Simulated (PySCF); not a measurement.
Isomers of CH7B3. Gas-phase values, no solvent. One relaxed conformer stands for each flexible species; it need not be the lowest. Strings in code marks are SMILES.

Computed with B3LYP-D3(BJ)/def2-TZVP in PySCF. B3LYP has the VWN-RPA correlation part, as in Gaussian. Delta-SCF ions had no search for a lower state. Excitations are Tamm–Dancoff values on a coarser integration grid. The basis has no diffuse functions, so Rydberg states are missing or too high.

```
species   T1 excitation (TDA) (eV)  HOMO–LUMO gap (eV)  HOMO (eV)  S1–T1 gap (TDA) (eV)  vertical ionisation energy (Delta-SCF) (eV)  S1 oscillator strength
--------  ------------------------  ------------------  ---------  --------------------  -------------------------------------------  ----------------------
`BCBB`                        3.96                5.87      -7.95                  0.73                                        10.31                   0.015
`BBBC`                        4.06                5.89      -7.68                  0.77                                        10.00                   0.012
`BC(B)B`                         –                7.00      -9.05                     –                                        11.32                   0.000
`BB(B)C`                      3.27                5.12      -7.43                  0.82                                         9.76                   0.024
```
